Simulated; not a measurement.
Consider the redistribution: `C#[C][Al]([F])[Cl]` + `CC(C)O[SiH](F)F` → `CC(C)[O][Al]([F])[Cl]` + `C#C[SiH](F)F`.

Computed with an electronic-structure code on PBE0-D4/def2-TZVP structures; ΔE is electronic, products minus reactants. CCSD(T)/CBS adds triple-zeta CCSD(T) − MP2 to the extrapolated MP2 energy (def2 sets, frozen cores). DFT in def2-TZVPP. B3LYP here is the variant with VWN-RPA as its local correlation; programs differ in this. Each species was taken in one conformer, which may not be the lowest.

`C#[C][Al]([F])[Cl]`:

Cartesian coordinates in Å:
```
C 0.758 -1.001 1.408
C 0.231 -0.357 0.531
Al -0.564 0.643 -0.846
F -2.110 1.158 -0.696
Cl 0.463 1.126 -2.579
H 1.223 -1.569 2.181
```

`CC(C)O[SiH](F)F`:

```xyz
15

C    -0.811    1.342    0.081
C     0.345    0.392   -0.151
C     1.607    0.828    0.555
O     0.009   -0.910    0.335
Si   -0.862   -2.065   -0.362
F    -0.311   -3.456    0.145
F    -0.682   -2.014   -1.937
H    -1.045    1.400    1.146
H    -1.707    1.014   -0.452
H    -0.558    2.344   -0.274
H     0.542    0.316   -1.227
H     1.434    0.893    1.632
H     1.926    1.808    0.194
H     2.413    0.114    0.378
H    -2.299   -2.006   -0.064
```

`CC(C)[O][Al]([F])[Cl]`:

Z-matrix (Å, degrees):
```
C
C 1 1.516
H 1 1.095 2 110.4
H 1 1.092 2 110.9 3 119.6
H 1 1.092 2 110.5 3 -120.4
C 2 1.516 1 112.2 3 -58.9
O 2 1.414 1 110.5 3 64.8
H 2 1.097 1 108.8 3 -179.2
H 6 1.095 2 110.4 1 58.8
H 6 1.093 2 110.9 1 -60.9
H 6 1.092 2 110.5 1 179.1
Al 7 1.665 2 136.1 1 -61.9
F 12 1.642 7 122.1 2 0.0
Cl 12 2.071 7 119.6 2 -180.0
```

`C#C[SiH](F)F`:

```xyz
7

C     0.670   -0.694    1.719
C     0.261   -0.256    0.674
Si   -0.355    0.328   -0.922
F    -1.710    1.113   -0.698
F     0.688    1.344   -1.540
H     1.032   -1.075    2.647
H    -0.586   -0.761   -1.880
```

**Question.** Is it downhill or uphill in electronic energy at CCSD(T)/CBS, and by how much? (Best estimate.)

**Answer.** The program gave: Uphill: ΔE = +10.1 kJ/mol.

**Question.** What do these levels give: PBE0-D4, B3LYP-D4, ωB97X-V, B2PLYP, PBE, B3LYP, HF/def2-TZVPP, CCSD(T)/def2-TZVPP, SCS-MP2/def2-QZVPP, HF/CBS(def2), MP2/CBS(def2), CCSD/CBS(def2)? (Best estimate.)

**Answer.** Computed: PBE0-D4 8.1, B3LYP-D4 7.1, ωB97X-V 9.5, B2PLYP 8.2, PBE 5.0, B3LYP 8.1, HF/def2-TZVPP 17.9, CCSD(T)/def2-TZVPP 9.3, SCS-MP2/def2-QZVPP 8.5, HF/CBS(def2) 18.2, MP2/CBS(def2) 8.2, CCSD/CBS(def2) 11.0 kJ/mol.

Largest T1 diagnostic among the species: 0.013.

From PBE to PBE0 (25 % exact exchange), in def2-TZVPP and without D4, ΔE moves by +3.5 kJ/mol. In def2-TZVPP, CCSD(T) changes the Hartree–Fock value by −8.6 kJ/mol (the triples alone add −0.9 kJ/mol) and MP2 changes it by −10.5 kJ/mol.

Wall times of runs on species here (6 to 15 atoms): PBE0-D4/def2-TZVPP single point (4 runs), 2 to 2.8 s each on 2 threads, plus one NVIDIA H100 GPU for 2 of the runs; B3LYP-D4/def2-TZVPP single point (4 runs), 2.5 to 3.8 s each on 2 threads, plus one NVIDIA H100 GPU for 2 of the runs; wB97X-V/def2-TZVPP single point (4 runs), 2.8 to 8.5 s each on 2 threads, plus one NVIDIA H100 GPU for 2 of the runs; CCSD(T)/def2-TZVPP single point (4 runs), 8.1 to 38 s each on 2 threads, plus one NVIDIA H100 GPU for 2 of the runs; PBE0-D4/def2-TZVP relaxation (4 runs), 14 to 57 s each on 2 threads, plus one NVIDIA H100 GPU for 2 of the runs; PBE0-D4/def2-TZVP vibrational analysis (2 runs), 67 to 72 s each on 2 threads. The processor was AMD EPYC 7R13 (where recorded). Some hosts and some GPUs were shared with other jobs. The program was a development build.
